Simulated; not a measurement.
Results of a calculation; reference values are marked as such.
Rn3+, 83 electrons, occupied as [Hg] 6p(1/2: 1, 3/2: 2).

Code: a radial shooting solver on a logarithmic mesh with Libxc functionals. Model: Dirac Kohn-Sham, PBE, spin-unpolarised, spherical densities, finite nucleus; Fermi nuclear charge, rms radius 5.6915 fm.

Energy parts (hartree):
total: -23609.6862
kinetic: 27967.5660
electron-nucleus: -60051.4408
Hartree: 8897.4291
exchange-correlation: -423.2406

Orbitals (lengths in bohr, moments of r in powers of bohr; <r^-3> diverges for s and p1/2; r(max) is where P^2 peaks):
\begin{tabular}{lrrrrrr}
orbital & occ. & eigenvalue (hartree) & <r^-3> & <r^4> & <r> & r(max) \\ \hline
1s1/2 & 2 & -3615.659 & - & 2.787e-07 & 0.01505 & 0.009126 \\
2s1/2 & 2 & -658.7626 & - & 0.00003909 & 0.06253 & 0.05366 \\
2p1/2 & 2 & -634.2147 & - & 0.00002275 & 0.05103 & 0.03889 \\
2p3/2 & 4 & -533.1373 & 27700 & 0.00003891 & 0.06045 & 0.04708 \\
3s1/2 & 2 & -162.4117 & - & 0.001400 & 0.1626 & 0.1511 \\
3p1/2 & 2 & -151.1922 & - & 0.001201 & 0.1532 & 0.1403 \\
3p3/2 & 4 & -128.3317 & 6674 & 0.001780 & 0.1703 & 0.1568 \\
3d3/2 & 4 & -109.9879 & 1178 & 0.001149 & 0.1475 & 0.1212 \\
3d5/2 & 6 & -105.2012 & 940.5 & 0.001290 & 0.1526 & 0.1257 \\
4s1/2 & 2 & -39.59204 & - & 0.02968 & 0.3565 & 0.3381 \\
4p1/2 & 2 & -34.63101 & - & 0.03080 & 0.3563 & 0.3347 \\
4p3/2 & 4 & -28.88478 & 1690 & 0.04451 & 0.3915 & 0.3674 \\
4d3/2 & 4 & -20.82445 & 274.6 & 0.04925 & 0.3923 & 0.3569 \\
4d5/2 & 6 & -19.75367 & 213.8 & 0.05477 & 0.4033 & 0.3666 \\
4f5/2 & 6 & -9.23337 & 49.67 & 0.07005 & 0.4043 & 0.3187 \\
4f7/2 & 8 & -8.97455 & 46.85 & 0.07399 & 0.4101 & 0.3230 \\
5s1/2 & 2 & -8.52518 & - & 0.6232 & 0.7696 & 0.7209 \\
5p1/2 & 2 & -6.72515 & - & 0.7938 & 0.8111 & 0.7490 \\
5p3/2 & 4 & -5.52287 & 350.3 & 1.178 & 0.8946 & 0.8226 \\
5d3/2 & 4 & -2.93296 & 42.96 & 2.498 & 1.051 & 0.9197 \\
5d5/2 & 6 & -2.76885 & 32.86 & 2.836 & 1.084 & 0.9463 \\
6s1/2 & 2 & -1.86557 & - & 17.81 & 1.778 & 1.619 \\
6p1/2 & 1 & -1.40036 & - & 29.96 & 2.011 & 1.803 \\
6p3/2 & 2 & -1.22277 & 51.41 & 44.38 & 2.223 & 1.999 \\
\end{tabular}

The highest occupied level is 6p3/2 at -33.273 eV. Summed over all electrons, <r^2> = 48.56 bohr^2, which gives a Langevin (diamagnetic) susceptibility term of -38.5 x 10^-6 cm^3/mol. The electron density at the nucleus is 3.76e+06 e/bohr^3. The density falls to 0.001 e/bohr^3 at r = 3.78 bohr.

The calculation behind this took 0.13 s (wall time) on one thread (processor not recorded).
